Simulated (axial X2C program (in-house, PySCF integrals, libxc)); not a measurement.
## What spin–orbit coupling does to CfH

All values were computed with an axial X2C code built on PySCF integrals. Spin-free means the one-electron spin-free X2C Hamiltonian; two-component (2c) means X2C with spin–orbit coupling and atomic mean-field two-electron Coulomb and Gaunt terms, so the difference of the two also holds small scalar two-electron terms. Basis: Cf dyall-cv3z [15s17p11d8f4g], H dyall-v3z [6s2p1d] (cores contracted in-house); Gaussian nuclei, density fitting, unrestricted open shells. Masses: Cf 251.080 u, H 1.008 u.

Spin-free state: M_S = 5/2, Λ = 3 (beyond evenly filled blocks: 2 × σα, δ+α, δ-α, φ+α, φ+β, φ-α); fragments Cf + H.

```json
{"level": "PBE0", "Re (Å)": "2.083", "ωe (cm⁻¹)": "1216.1", "De (eV)": "1.430", "μ (D)": "-3.26"}
{"level": "HF", "Re (Å)": "2.165", "ωe (cm⁻¹)": "1190.9", "De (eV)": "0.642", "μ (D)": "-3.59"}
{"level": "MP2", "Re (Å)": "2.061", "ωe (cm⁻¹)": "1254.9", "De (eV)": "0.711", "μ (D)": "n/a"}
{"level": "CCSD", "Re (Å)": "2.113", "ωe (cm⁻¹)": "1187.1", "De (eV)": "1.051", "μ (D)": "n/a"}
{"level": "CCSD(T)", "Re (Å)": "2.104", "ωe (cm⁻¹)": "1181.4", "De (eV)": "1.017", "μ (D)": "n/a"}
{"level": "BHandHLYP", "Re (Å)": "2.108", "ωe (cm⁻¹)": "1206.0", "De (eV)": "1.267", "μ (D)": "-3.47"}
{"level": "B97-3", "Re (Å)": "2.115", "ωe (cm⁻¹)": "1149.2", "De (eV)": "1.268", "μ (D)": "-3.05"}
{"level": "PBEsol", "Re (Å)": "2.060", "ωe (cm⁻¹)": "1211.2", "De (eV)": "1.545", "μ (D)": "-2.93"}
```

Correlated methods: 21 electrons correlated (number of frozen shells: Cf 5 s, 4 p, 3 d, 1 f; H none), 283 virtual spin orbitals or spinors in MP2, 140 natural virtuals in coupled cluster.

Dipoles are positive if H is the positive end.

Two-component determinant lowest at the distance of the search:

Ω = 17/2 (⟨Sz⟩ = 2.33, ⟨Lz⟩ = 6.17 at HF); fragments Cf + H.

```tsv
level	Re (Å)	ωe (cm⁻¹)	De (eV)	μ (D)
PBE0	2.064	1261.6	n/a	-3.08
HF	2.145	1228.8	1.121	-3.28
MP2	2.044	1302.3	1.112	n/a
CCSD	2.093	1235.1	1.417	n/a
CCSD(T)	2.084	1235.5	1.357	n/a
BHandHLYP	2.087	1253.1	n/a	-3.27
B97-3	2.091	1201.4	n/a	-2.88
PBEsol	2.043	1256.9	n/a	-2.79
```

Task: From the two tables, how do the constants change at the CCSD(T) level (2c against spin-free)?

Result: At the CCSD(T) level Re falls by 0.020 Å and ωe rises by 54.1 cm⁻¹; De changes by 0.340 eV. The two determinants differ in configuration, so these shifts compare two states and are not the spin–orbit effect on one state.

Occupations by symmetry block were frozen at the best pattern of an incomplete PBE0 search. Dissociation energies refer to the lowest single-determinant-based atoms at the same level and basis. De is not given where an atomic determinant may have missed its ground term or J level, or where the truncated virtual space spoils (T). Density functionals use the spin component along the axis (collinear). CCSD and (T) use frozen natural virtuals with an MP2 correction for the truncation; (T) itself is uncorrected, so its De runs slightly low. Other states lie close and PBE0, whose exact exchange favours high spin, may order them wrongly; the determinant shown need not be the ground state. The nearest other spin-free determinant of the search, M_S = 3/2, Λ = 3, lies 0.11 eV up at the distance of the search. The functionals have no current-density term, which raises determinants with orbital currents, atoms included. With several unpaired electrons one determinant need not be a pure state. At some level and bond length an empty orbital lies below a filled one. Some points did not converge and are left out. The stretched end of a curve changes character and is left out.

Cost: 14 timed runs behind this (inputs of 2 atoms) needed 3.5 s to 6.1 min of wall time each (median 7.2 s), on 2 threads of Arm Neoverse V2. The hosts were shared with other jobs, which can slow a run.
